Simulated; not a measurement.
Isolated molecules relaxed with PBE0-D4/def2-TZVP; ΔE leaves out vibrations. CCSD(T)/CBS adds triple-zeta CCSD(T) − MP2 to the extrapolated MP2 energy (def2 sets, frozen cores). Functionals use def2-TZVPP. def2 core potentials past Kr. For I, In outer-core shells are correlated without core-valence functions, which leaves a few kJ/mol of doubt a bond. Each species was taken in one conformer, which may not be the lowest.

`CC[O][In]([F])[F]` + HI → `[F][In]([F])[I]` + `CCO`  (ligand exchange at the In–O bond)

```tsv
level	ΔE (kJ/mol)
LDA (SPW92)	-115.6
r2SCANh-D4	-125.2
PBE	-120.6
MP2/def2-SVP	-115.4
```

(1) What does CCSD(T)/CBS give? (Estimate.)

Largest T1 diagnostic among the species: 0.017.

Answers

(1) The program gave: -120.8 kJ/mol. The listed levels differ from it by 5.2, -4.4, 0.2, 5.4 kJ/mol.

From r2SCAN to r2SCAN0 (25 % exact exchange), in def2-TZVPP and without D4, ΔE moves by −11.0 kJ/mol. Leaving LDA and LC-ωPBE aside and taking each functional with its dispersion term where it has one, the values, not all of them listed here, spread over 23.8 kJ/mol, from BHLYP-D4 to BLYP-D4. LDA lies +5.0 kJ/mol from PBE without D4. At CCSD(T), def2-SVP lies +6.3 kJ/mol from the extrapolated value and def2-TZVPP +6.3 kJ/mol.

CCSD(T)/CBS has its own doubt, a few kJ/mol and more with outer-core shells, so smaller differences from it don't rank the levels.

Wall-clock times of runs on species here (2 to 11 atoms): BLYP-D4/def2-TZVPP single point (4 runs), 0.3 to 2.6 s each; PBE0-D4/def2-TZVP vibrational analysis (4 runs), 3.6 s to 3.6 min each. They ran on 2 to 4 threads of Arm Neoverse V2 or Intel Xeon Platinum 8488C (where recorded). Some hosts were shared, and the program was a development build.
